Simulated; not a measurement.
Reactions of `C#[C][Ge]([Cl])([Cl])[Cl]`.

Gas-phase electronic energies from the program, PBE0-D4/def2-TZVP geometries. CCSD(T)/CBS is the MP2 limit (def2-TZVPP, def2-QZVPP) plus CCSD(T) − MP2 in def2-TZVPP, frozen cores. This one scheme is used for every species. DFT in def2-TZVPP. For Ge outer-core shells are correlated without core-valence functions, which leaves a few kJ/mol of doubt a bond. Scalar relativity is left out up to krypton. Each species was taken in one conformer, which may not be the lowest.

| reaction | CCSD(T)/CBS(def2) (kJ/mol) |
| --- | --- |
| `C#[C][Ge]([Cl])([Cl])[Cl]` + H₂O → `[OH][Ge]([Cl])([Cl])[Cl]` + `C#C` | -20 |
| `C#[C][Ge]([Cl])([Cl])[Cl]` + `CBF` → `C#CB(C)F` + `[Cl][GeH]([Cl])[Cl]` | -37 |
| `C#[C][Ge]([Cl])([Cl])[Cl]` + H–F → `[F][Ge]([Cl])([Cl])[Cl]` + `C#C` | -37 |
| `C#[C][Ge]([Cl])([Cl])[Cl]` + `BS` → `BSC#C` + `[Cl][GeH]([Cl])[Cl]` | ? |

(1) Fill in the missing values. (Best estimate.)

Largest T1 diagnostic: 0.015, for `BS`.

Results:

(1) Computed: `C#[C][Ge]([Cl])([Cl])[Cl]` + `BS` → `BSC#C` + `[Cl][GeH]([Cl])[Cl]`: +93.1 kJ/mol.

Wall times of runs on species here: PBE0-D4/def2-TZVP vibrational analysis (11 runs), 0.8 s to 2.7 min each. They ran on 2 to 4 threads of various AMD EPYC, Arm Neoverse and Intel Xeon processors (where recorded), plus one NVIDIA H100 GPU for one of the runs. Some shared hosts and GPUs; development build.
